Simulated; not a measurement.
The numbers below are computed, except where a source is named.
Species: Bk III. Configuration: [Rn] 5f9. Code: a radial shooting solver on a logarithmic mesh with Libxc functionals. Model: Dirac Kohn-Sham, PBE, spin-unpolarised, spherical densities, point nucleus; open shells fill j = l - 1/2 first.

Spin-orbit splittings of the eigenvalues, e(l+1/2) - e(l-1/2), with zeta = 2 splitting/(2l+1) and mean radii in bohr:

[
 {"shell": "2p", "occ.": "6", "splitting (eV)": "5003", "zeta (eV)": "3335", "<r> j=l-1/2": "0.04175", "<r> j=l+1/2": "0.05270"},
 {"shell": "3p", "occ.": "6", "splitting (eV)": "1169", "zeta (eV)": "779.2", "<r> j=l-1/2": "0.1270", "<r> j=l+1/2": "0.1467"},
 {"shell": "3d", "occ.": "10", "splitting (eV)": "229.3", "zeta (eV)": "91.72", "<r> j=l-1/2": "0.1261", "<r> j=l+1/2": "0.1317"},
 {"shell": "4p", "occ.": "6", "splitting (eV)": "312.8", "zeta (eV)": "208.6", "<r> j=l-1/2": "0.2909", "<r> j=l+1/2": "0.3288"},
 {"shell": "4d", "occ.": "10", "splitting (eV)": "56.33", "zeta (eV)": "22.53", "<r> j=l-1/2": "0.3234", "<r> j=l+1/2": "0.3344"},
 {"shell": "4f", "occ.": "14", "splitting (eV)": "15.32", "zeta (eV)": "4.378", "<r> j=l-1/2": "0.3190", "<r> j=l+1/2": "0.3243"},
 {"shell": "5p", "occ.": "6", "splitting (eV)": "78.59", "zeta (eV)": "52.39", "<r> j=l-1/2": "0.6221", "<r> j=l+1/2": "0.7025"},
 {"shell": "5d", "occ.": "10", "splitting (eV)": "11.67", "zeta (eV)": "4.666", "<r> j=l-1/2": "0.7747", "<r> j=l+1/2": "0.8027"},
 {"shell": "5f", "occ.": "9", "splitting (eV)": "1.457", "zeta (eV)": "0.4164", "<r> j=l-1/2": "1.211", "<r> j=l+1/2": "1.255"},
 {"shell": "6p", "occ.": "6", "splitting (eV)": "12.16", "zeta (eV)": "8.105", "<r> j=l-1/2": "1.489", "<r> j=l+1/2": "1.750"}
]

Cost: the run behind this took 0.21 s (wall time) on one thread (processor not recorded).
